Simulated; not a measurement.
Reactions of CH9N3Si, SMILES `NCN[SiH2]N`.

Program: an electronic-structure code. Geometries: PBE0-D4/def2-TZVP. ΔE: electronic, gas phase. CBS: MP2 limit from def2 TZ/QZ plus the TZ coupled-cluster correction, frozen cores. This one scheme is used for every species. DFT in def2-TZVPP. No spin–orbit coupling; open shells (•) take unrestricted orbitals. def2 core potentials past Kr. For Se, Te outer-core shells are correlated without core-valence functions, which leaves a few kJ/mol of doubt a bond. Scalar relativity is left out up to krypton. Each species was taken in one conformer, which may not be the lowest.

```
                                                 reaction  CCSD(T)/CBS(def2) (kJ/mol)
`NCN[SiH2]N` + `N[SiH](O)O` → `N[SiH2]O[SiH](N)O` + `NCN`                         -67
            `NCN[SiH2]N` + `C=CS` → `C=CS[SiH2]N` + `NCN`                           ?
                    `NCN[SiH2]N` + H₂ → `NCN[SiH3]` + NH₃                           ?
 `NCN[SiH2]N` + `[AlH2][SH]` → `N[SiH2][S][AlH2]` + `NCN`                         -11
                `NCN[SiH2]N` → `[CH2]N`• + `[NH][SiH2]N`•                         388
         `NCN[SiH2]N` + `C[SeH]` → `C[Se]CN` + `N[SiH2]N`                         -31
`NCN[SiH2]N` + `N[SiH](F)S` → `N[SiH2]S[SiH](N)F` + `NCN`                           ?
            `NCN[SiH2]N` + ethanol → `CCOCN` + `N[SiH2]N`                         -16
                          `NCN[SiH2]N` → `NC(N)(N)[SiH3]`                         183
         `NCN[SiH2]N` + `B[TeH]` → `B[Te][SiH2]N` + `NCN`                           2
```

Problem. Fill in the missing values. (Best estimate.)

Solution. Computed: `NCN[SiH2]N` + `C=CS` → `C=CS[SiH2]N` + `NCN`: -6.1 kJ/mol; `NCN[SiH2]N` + H₂ → `NCN[SiH3]` + NH₃: +42.9 kJ/mol; `NCN[SiH2]N` + `N[SiH](F)S` → `N[SiH2]S[SiH](N)F` + `NCN`: -12.4 kJ/mol.

Largest T1 diagnostic: 0.016, for `[CH2]N`•.

Wall times of runs on species here (2 to 14 atoms): PBE0-D4/def2-TZVPP single point (23 runs), 0.05 to 5.5 s each on 2 to 4 threads, plus one NVIDIA H100 GPU for 2 of the runs; PBE0-D4/def2-TZVP vibrational analysis (15 runs), 0.15 s to 3.6 min each on 2 to 4 threads. They ran on various AMD EPYC, Arm Neoverse and Intel Xeon processors (where recorded). Some hosts and some GPUs were shared, so the times are rough. The program was a development build.
